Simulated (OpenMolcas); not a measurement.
OpenMolcas run: Yb V

Input:

```
&GATEWAY
Coord
1

Yb 0.0 0.0 0.0
Basis=ANO-RCC-VQZP
Group=XYZ
NoMove
AngMom=0.0 0.0 0.0
AMFI
&SEWARD
Relativistic=R03O02
&RASSCF
FileOrb=start.orb
Symmetry=1
Spin=3
nActEl=12 0 0
Inactive=15 12
Ras2=0 7
CIRoot=21 21 1
SDav=21
CIMx=300
Iter=120 100
PrWF=0.3
OrbListing=Nothing
MaxOrb=0
Atom
>>> COPY $Project.JobIph JOB001
&RASSCF
FileOrb=start.orb
Symmetry=1
Spin=1
nActEl=12 0 0
Inactive=15 12
Ras2=0 7
CIRoot=27 27 1
SDav=28
CIMx=300
Iter=120 100
PrWF=0.3
OrbListing=Nothing
MaxOrb=0
Atom
>>> COPY $Project.JobIph JOB002
&RASSI
NrOfJobIphs=2 21 27
1 2 3 4 5 6 7 8 9 10 11 12 13 14 15 16 17 18 19 20 21
1 2 3 4 5 6 7 8 9 10 11 12 13 14 15 16 17 18 19 20 21 22 23 24 25 26 27
IphNames
JOB001
JOB002
EJob
SpinOrbit
DIPRint=1.0
SOCoupling=1000.0
Subsets=2
MEES
Property=10
'ANGMOM' 1 'ANGMOM' 2 'ANGMOM' 3 'MLTPL  1' 1 'MLTPL  1' 2 'MLTPL  1' 3
'AMFI' 1 'AMFI' 2 'AMFI' 3 'MLTPL  2' 6
SOProperty=3
'ANGMOM' 1 'ANGMOM' 2 'ANGMOM' 3
```

Launched by
```bash
OMP_NUM_THREADS=1 MOLCAS_MEM=2252 MOLCAS_PROJECT=a pymolcas a.inp > a.log  # once for each step of the input, in one work folder
```

A driver script runs the steps one by one and writes start.orb anew before each from the orbitals found so far.

Output, cut to the results:

```
--- SEWARD ---
Basis set label: YB.ANO-RCC...9S8P6D4F3G2H.

      Electronic valence basis set:
      ------------------
      Associated Effective Charge  70.000000 au
      Associated Actual Charge     70.000000 au
      Nuclear Model: Point charge

      Shell  nPrim  nBasis  Cartesian Spherical Contaminant
         s      25       9        X
         p      22       8        X
         d      15       6                 X
         f      11       4                 X
         g       4       3                 X
         h       2       2                 X
Relativistic=R03O02
                  Relativistic Douglas-Kroll-Hess integrals:
                    - DKH order of Hamiltonian: 3
                    - DKH order of Properties : 2
--- RASSCF ---
Wave function specifications:
      -----------------------------

      Number of closed shell electrons          54
      Number of electrons in active shells      12
      Max number of holes in RAS1 space          0
      Max nr of electrons in RAS3 space          0
      Number of inactive orbitals               27
      Number of active orbitals                  7
      Number of secondary orbitals             106
      Spin quantum number                      1.0
      State symmetry                             1
Orbital specifications:
      -----------------------

      Symmetry species                           1   2
                                                ag  au
      Frozen orbitals                            0   0
      Inactive orbitals                         15  12
      Active orbitals                            0   7
      RAS1 orbitals                              0   0
      RAS2 orbitals                              0   7
      RAS3 orbitals                              0   0
      Secondary orbitals                        51  55
      Deleted orbitals                           0   0
      Number of basis functions                 66  74
      Number of CSFs                            21
      Number of root(s) required                21
      Iter CI   SX   CI       RASSCF       Energy    max ROT     max BLB   max BLB  Level Ln srch  Step   QN
          iter iter root      energy       change     param      element    value   shift minimum  type update
 Nr of preliminary CI iterations:   1
      Total energies have been shifted. Add               -14000.00 au
        1   1    2    0   -53.84482944    0.00E+00   3.89E-08    9  18 1  6.12E-07   0.00   0.00    SX    NO
        2   1    2    0   -53.84482944   -4.55E-11   1.51E-08   19  45 2  1.68E-07   0.00   0.00    SX    NO
        3   1    2    0   -53.84482944    1.82E-12   1.27E-08   19  38 2  1.21E-07   0.00   0.00    SX    NO
        4   1    2    0   -53.84482944   -3.64E-12  -7.51E-09   19  45 2  1.46E-07   0.00   0.00    SX    NO
      Convergence after  4 iterations
        5   1    2    0   -53.84482944   -7.28E-12  -7.51E-09   19  38 2  9.97E-08   0.00   0.00    SX    NO
      Natural orbitals and occupation numbers for root  1
      sym 2:   1.401925   1.623632   2.000000   1.974443   1.623632   1.401925   1.974443
      Natural orbitals and occupation numbers for root  2
      sym 2:   1.388364   1.388364   1.964702   2.000000   1.646934   1.646934   1.964702
      Natural orbitals and occupation numbers for root  3
      sym 2:   1.636883   1.394038   1.636883   2.000000   1.969079   1.394038   1.969079
::    RASSCF root number  1 Total energy: -14053.88401586
::    RASSCF root number  2 Total energy: -14053.88401586
::    RASSCF root number  3 Total energy: -14053.88401586
::    RASSCF root number  4 Total energy: -14053.88401586
::    RASSCF root number  5 Total energy: -14053.88401586
::    RASSCF root number  6 Total energy: -14053.88401586
::    RASSCF root number  7 Total energy: -14053.88401586
::    RASSCF root number  8 Total energy: -14053.88401586
::    RASSCF root number  9 Total energy: -14053.88401586
::    RASSCF root number 10 Total energy: -14053.88401586
::    RASSCF root number 11 Total energy: -14053.88401586
::    RASSCF root number 12 Total energy: -14053.84482944
::    RASSCF root number 13 Total energy: -14053.84482944
::    RASSCF root number 14 Total energy: -14053.84482944
::    RASSCF root number 15 Total energy: -14053.84482944
::    RASSCF root number 16 Total energy: -14053.84482944
::    RASSCF root number 17 Total energy: -14053.84482944
::    RASSCF root number 18 Total energy: -14053.84482944
...
--- RASSI ---
SPIN-FREE ENERGIES:
  (Shifted by EMIN (a.u.) =     -14053.8840158629)

 SF State       Relative EMIN(au)   Rel lowest level(eV)    D:o, cm**(-1)      L_eff

     1             0.0000000000        0.0000000000              0.0000         5.0
     2             0.0000000000        0.0000000000              0.0000         5.0
     3             0.0000000000        0.0000000000              0.0000         5.0
     4             0.0000000000        0.0000000000              0.0000         5.0
     5             0.0000000000        0.0000000000              0.0000         5.0
     6             0.0000000000        0.0000000000              0.0000         5.0
     7             0.0000000000        0.0000000000              0.0000         5.0
     8             0.0000000000        0.0000000000              0.0000         5.0
     9             0.0000000000        0.0000000000              0.0000         5.0
    10             0.0000000000        0.0000000000              0.0000         5.0
    11             0.0000000000        0.0000000000              0.0000         5.0
    12             0.0391864212        1.0663168429           8600.4253         3.0
    13             0.0391864212        1.0663168429           8600.4253         3.0
    14             0.0391864212        1.0663168429           8600.4253         3.0
    15             0.0391864212        1.0663168429           8600.4253         3.0
    16             0.0391864212        1.0663168429           8600.4253         3.0
    17             0.0391864212        1.0663168429           8600.4253         3.0
    18             0.0391864212        1.0663168429           8600.4253         3.0
    22             0.0448759944        1.2211380164           9849.1423         4.0
    23             0.0448759944        1.2211380164           9849.1423         4.0
    24             0.0448759944        1.2211380164           9849.1423         4.0
...
```

Levels above the lowest, from the spin-orbit matrix, grouped by J:

| Configuration | Term | J | E (cm-1) | Measured (cm-1) | g | Term weight % | Second |
| --- | --- | --- | --- | --- | --- | --- | --- |
| 4f12 | 3H | 6 | 0.0 | 0.0 | 1.166 | 99 |  |
| 4f12 | 3F | 4 | 7290 |  | 1.115 | 55 | 35 1G |
| 4f12 | 3H | 5 | 9713 | 9580 | 1.033 | 100 |  |
| 4f12 | 3H | 4 | 15223 | 14405 | 0.969 | 57 | 34 3F |
| 4f12 | 3F | 3 | 18314 | 16372 | 1.084 | 100 |  |
| 4f12 | 3F | 2 | 19607 | 16877 | 0.728 | 83 | 16 1D |
| 4f12 | 1G | 4 | 25076 | 24193 | 0.965 | 56 | 32 3H |
| 4f12 | 1D | 2 | 37647 |  | 1.098 | 55 | 30 3P |
| 4f12 | 1I | 6 | 45248 | 39038 | 1.001 | 99 |  |
| 4f12 | 3P | 1 | 49849 | 41081 | 1.501 | 100 |  |
| 4f12 | 3P | 2 | 50963 | 43120 | 1.341 | 69 | 28 1D |
| 4f12 | 3P | 0 | 51413 | 39792 |  | 100 |  |

Against the 9 measured excited levels shown (the list in Tchang-Brillet, Wyart, Meftah and Ait Mammar, Atoms 6, 52 (2018)) the mean absolute deviation is 4500 cm-1; the largest miss in energy is 4f12 3P0: computed 51413, measured 39792 cm-1 (+29.2 %).

Notes on single computed levels and their measured partners. Energies are in cm-1, and the miss is computed minus measured.

| Level | Measured | Computed | Miss | Term weight % | Paired by | Pair |
| --- | --- | --- | --- | --- | --- | --- |
| 4f12 3P1 | 41081 | 49849 | +8768 | 100 | name (listed term from a fit) | firm |
| 4f12 3P0 | 39792 | 51413 | +11621 | 100 | name (listed term from a fit) | firm |

"Name" means that the configuration has one term of that name, and list and calculation one level of it with that J. These measured values were read from a digital text, not a scan. As paired, the computed order differs from the listed one for the levels of 4f12 3P. The spin-orbit step lacks a higher 1S term of 4f12, which would mix with 4f12 3P0 and lower it. The pairing is firm, so the calculation misses by these amounts.

Computed and measured levels are paired by configuration, term and J, however far they differ. A level stays unpaired where the measured list used here lacks it, where its name finds no single partner or where under 55 % of it is one term. A level without a partner can miss by more than the paired ones, and the real levels can be mixed otherwise than the computed ones. Only configurations of the active space appear. The first state left out of the spin-orbit step lies near 90000 cm-1 above the lowest spin-free state of the reference (among the parities and spins computed), and the list stops at four fifths of that energy or lower.

The term weight is that of the spin-free term in the level, not the purity of its configuration.

The OpenMolcas run behind this needed 38 s (wall time) on one thread (processor not recorded).
